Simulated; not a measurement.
Results of a calculation; reference values are marked as such.
Problem. All-electron atom: Am+ in [Rn] 5f7 7s1 (the NIST ground configuration). Level of theory: Dirac Kohn-Sham, PBE, spin-unpolarised, spherical densities, point nucleus; open shells fill j = l - 1/2 first (a radial shooting solver on a logarithmic mesh with Libxc functionals). Some entries of the table are withheld. Estimate them.

orbital  occ.  eigenvalue (Ry)  <1/r> (bohr^-1)  r(max) (bohr)
1s1/2       2        -9212.477            130.7       0.007638
2s1/2       2        -1741.859            33.25        0.04615
2p1/2       2        -1680.672            33.10        0.03265
2p3/2       4        -1349.997            23.65        0.04199
3s1/2       2        -444.4076            12.04         0.1305
3p1/2       2        -416.7223              (1)         0.1206
3p3/2       4        -339.8759              (2)         0.1391
3d3/2       4        -296.8593            9.320         0.1067
3d5/2       6        -281.5717            8.834         0.1115
4s1/2       2        -115.5724            5.160         0.2900
4p1/2       2        -103.0040            5.042         0.2858
4p3/2       4        -82.64471            4.183         0.3212
4d3/2       4        -62.88755            4.006         0.3084
4d5/2       6        -59.18755            3.835         0.3185
4f5/2       6              (3)            3.581         0.2688
4f7/2       8              (4)            3.517         0.2732
5s1/2       2        -26.23773            2.310         0.5976
5p1/2       2        -21.24967              (5)         0.6131
5p3/2       4        -16.25019              (6)         0.6855
5d3/2       4              (7)            1.651         0.7348
5d5/2       6              (8)            1.585         0.7581
6s1/2       2         -4.16094           0.9622          1.268
6p1/2       2         -2.72454           0.8473          1.384
6p3/2       4         -1.94950           0.7076          1.592
7s1/2       1         -0.66243           0.3358          3.262
5f5/2       6         -0.66219            1.023         0.9508
5f7/2       1         -0.57807           0.9871         0.9711

Solution. 
(1) 3p1/2 <1/r> (bohr^-1): 11.92
(2) 3p3/2 <1/r> (bohr^-1): 9.416
(3) 4f5/2 eigenvalue (Ry): -33.18363
(4) 4f7/2 eigenvalue (Ry): -32.19294
(5) 5p1/2 <1/r> (bohr^-1): 2.196
(6) 5p3/2 <1/r> (bohr^-1): 1.873
(7) 5d3/2 eigenvalue (Ry): -8.99350
(8) 5d5/2 eigenvalue (Ry): -8.25092

The run behind this took 0.24 s (wall time) on one thread (processor not recorded).
